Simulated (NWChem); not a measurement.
System: BH$_{2}$OCl$_{3}$; SMILES of its parts ClB(Cl)Cl.O

```xyz
7

B      0.0404    -0.0664     0.0000
Cl    -0.8414     0.3884    -1.5315
Cl     1.7982     0.2770     0.0000
Cl    -0.8414     0.3884     1.5315
O     -0.1098    -1.7159     0.0000
H     -0.6431    -1.9271     0.7870
H     -0.6431    -1.9271    -0.7870
```
Atoms are numbered in this order, from 1.

Results from NWChem. Coordinates come from a PBE0/def2-SVP optimisation. Total energies compare along this basis series because the functional is fixed.

```csv
level,basis functions,energy (Ha),highest occupied level (eV),orbital gap (eV),dipole (D)
Hartree-Fock/def2-SVP,92,-1478.8284,-11.46,14.76,5.14
Hartree-Fock/def2-SVPD,140,-1478.8522,-11.73,…,4.83
Hartree-Fock/def2-TZVP,185,-1479.4120,-11.65,14.11,4.89
Hartree-Fock/def2-TZVPP,216,-1479.4150,-11.66,14.06,4.86
```

Task: Some entries are withheld; supply them.

Result: 
- Hartree-Fock/def2-SVPD, orbital gap (eV): 12.83
